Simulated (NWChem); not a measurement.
```json
[
 {"": "A", "SMILES": "OB(F)C(F)(F)F", "formula": "CHBF4O", "geometry optimised at": "PBE-D3(BJ)/def2-SVP"},
 {"": "B", "SMILES": "NB(F)Br", "formula": "BNH2BrF", "geometry optimised at": "PBE0/def2-SVP"},
 {"": "C", "SMILES": "[SH][Be][SeH]", "formula": "BeH2SeS", "geometry optimised at": "PBE0/def2-SVP"},
 {"": "D", "SMILES": "FB1COC=N1", "formula": "C2H3BFNO", "geometry optimised at": "PBE0/def2-SVP"}
]
```

Problem. Rank by dipole moment, lowest first, as NWChem gives it at PBE/6-31G*. Flexible species stand in one conformer each, which need not be the lowest.

Solution. C (1.15 D), A (1.57 D), D (2.29 D), B (3.10 D)
